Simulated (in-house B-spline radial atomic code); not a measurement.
Inner levels of uranium as electrons are removed. A shift is the extra binding of the orbital against the neutral atom ([Rn] 5f5/2(3) 6d3/2(1) 7s2). The density at the nucleus is averaged over the nuclear charge. Computed with a B-spline radial code for spherical atoms: Dirac-Hartree-Fock, jj configuration that fills j = l - 1/2 first, finite nuclei.

A number in brackets counts the electrons of a j subshell.

```
 ion                    configuration  shift of 3p1/2 (eV)  shift of 1s1/2 (eV)  shift of 4s1/2 (eV)  radius of 3p1/2 (bohr)  radius of 1s1/2 (bohr)  radius of 4s1/2 (bohr)  Σ<r²> (bohr²)
U53+                    [Kr] 4d3/2(3)              2725.09              2820.22              2378.58                 0.13647                0.013659                 0.29453         1.5963
U54+                    [Kr] 4d3/2(2)              2820.75              2929.18              2454.27                 0.13633                0.013659                 0.29349         1.4813
U55+                    [Kr] 4d3/2(1)                    ?                    ?                    ?                       ?                       ?                       ?              ?
U56+                [Ar] 3d10 4s2 4p6              3014.77              3150.86              2607.31                 0.13604                0.013659                 0.29142         1.2585
U57+  [Ar] 3d10 4s2 4p1/2(2) 4p3/2(3)              3109.59              3264.98              2678.03                 0.13592                0.013658                 0.29044         1.1425
U58+  [Ar] 3d10 4s2 4p1/2(2) 4p3/2(2)              3205.11              3380.19              2749.16                  0.1358                0.013658                 0.28947         1.0283
U59+  [Ar] 3d10 4s2 4p1/2(2) 4p3/2(1)              3301.32              3496.48               2820.7                 0.13568                0.013658                  0.2885        0.91597
U60+           [Ar] 3d10 4s2 4p1/2(2)                    ?                    ?                    ?                       ?                       ?                       ?              ?
U61+           [Ar] 3d10 4s2 4p1/2(1)              3498.33              3746.57              2968.02                 0.13557                0.013657                 0.28658        0.71161
```

Task: Fill in the row of U55+.

Result: shift of 3p1/2 (eV): 2917.31; shift of 1s1/2 (eV): 3039.39; shift of 4s1/2 (eV): 2530.51; radius of 3p1/2 (bohr): 0.13619; radius of 1s1/2 (bohr): 0.013659; radius of 4s1/2 (bohr): 0.29245; Σ<r²> (bohr²): 1.3688.

Task: Fill in the row of U60+.

Result: shift of 3p1/2 (eV): 3398.23; shift of 1s1/2 (eV): 3613.86; shift of 4s1/2 (eV): 2892.66; radius of 3p1/2 (bohr): 0.13555; radius of 1s1/2 (bohr): 0.013657; radius of 4s1/2 (bohr): 0.28754; Σ<r²> (bohr²): 0.80538.

Run times: 10 timed runs behind this took 0.4 to 1.8 s of wall time each (median 0.49 s), on one thread (processor not recorded).
